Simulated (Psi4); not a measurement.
Methyl formate anion, C₂H₄O₂, charge -1, doublet, at a GFN2-xTB geometry (a state made from the parent by changing its charge; the spin is typed, not shown lowest) (a gas-phase anion, which may not be bound at this level).

Here is a job for Psi4.
```
memory 2 GB

molecule mol {
-1 2
C    -1.356943   -0.346950   -0.014702
O    -0.116211   -0.920962   -0.205220
C     1.015953    0.076571   -0.157257
O     0.775794    1.256962    0.285561
H    -1.969029   -0.394070   -0.933834
H    -1.906759   -0.864197    0.790425
H    -1.213904    0.708718    0.266746
H     1.858964   -0.516171    0.265680
}

set {
  basis cc-pvdz
  reference uks
}

energy('pbe')
print_variables()
```

### Question
What does this run give for the nuclear repulsion energy, <S^2>?

### Answer

The nuclear repulsion energy is 118.3957 Eh and the <S^2> is 0.751.

A gas-phase anion may not be bound at this level; its <S^2> then depends on the basis. The nuclear repulsion energy is set by the geometry alone.

The <S^2> belongs to the state on which the SCF converged, which isn't shown to be the lowest.

### Question
Roughly what does it cost on one core?

### Answer
roughly 17 core-seconds.
